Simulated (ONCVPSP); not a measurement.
**Pu (Z = 94), ONCV: configuration errors across variants**

plutonium (Pu), optimised norm-conserving Vanderbilt (ONCV), made with ONCVPSP 4.0.1 (LDA (Perdew-Wang 92), non-relativistic). Core [Xe] 4f14 5d10, reference 5f6 6s2 6p6 (charge +2). Waves: 6s: rc 2.95 bohr, ncon 4, nbas 7, qcut 3.6 1/bohr, 2 projectors, debl 3.5 Ha; 6p: rc 1.85 bohr, ncon 3, nbas 8, qcut 3.8 1/bohr, 2 projectors, debl 1.5 Ha; d scattering state at 0.17 Ha: rc 2.50 bohr, ncon 3, nbas 6, qcut 4.6 1/bohr, 3 projectors, debl 1.6 Ha; 5f: rc 1.25 bohr, ncon 3, nbas 8, qcut 9.8 1/bohr, 2 projectors, debl 0.7 Ha. Local part: polynomial inside 1.00 bohr (lpopt 5, dvloc0 3 Ha). Core correction: polynomial model core, fcfact 0.4.

In the s channel the program set the typed energies aside and used -1.743, 0.050 Ha. In the d channel the program set the typed energies aside and used 0.050, 1.650, 3.250 Ha. In the f channel the program set the typed energies aside and used -0.759, 0.250 Ha.

All-electron excitation energies from the reference (eV): (1) 5f6 6s2 6p6 7s2 -15.603; (2) 5f6 6s2 6p6 7s1 -10.093; (3) 5f5 6s2 6p6 27.732; (4) 5f6 6s2 6p6 6d0.5 7s1.5 -15.299.

A true bound ghost makes a file unfit for plane-wave use even where its test errors are small: the radial tests pick states by their node count and pass the ghost by.

Errors AE − PS in meV (a dash: test not solved or not reliable):

| change | (1) | (2) | (3) | (4) | bound ghosts | GHOST(+) flags above zero |
| --- | --- | --- | --- | --- | --- | --- |
| base | +9.6 | +6.1 | +8.7 | +8.5 | s, p | s, d |
| all radii but the core radius scaled by about 0.81 (s 2.38, p 1.50, d 2.02, f 1.02 bohr); local potential polynomial inside 0.80 bohr (lpopt 5, dvloc0 3 Ha) | -4.4 | -2.4 | -38 | – | s, p | f |
| all radii but the core radius scaled by about 1.22 (s 3.60, p 2.26, d 3.06, f 1.52 bohr); local potential polynomial inside 1.22 bohr (lpopt 5, dvloc0 3 Ha) | +27 | +17 | +88 | +21 | s | p, d |
| all radii but the core radius scaled by about 1.30 (s 3.82, p 2.40, d 3.24, f 1.62 bohr); local potential polynomial inside 1.30 bohr (lpopt 5, dvloc0 3 Ha) | +33 | +21 | +111 | +27 | s | p |

(1) Give the same row for: all radii but the core radius scaled by about 0.87 (s 2.58, p 1.62, d 2.18, f 1.10 bohr); local potential polynomial inside 0.88 bohr (lpopt 5, dvloc0 3 Ha).

Results:

(1) +8.8, +5.7, -38, +7.3; bound ghosts: s, p; GHOST(+) flags above zero: s, d.

Time and hardware: 5 timed runs behind this took 6.8 to 7.9 s of wall time each (median 7.3 s), on one thread (processor not recorded).
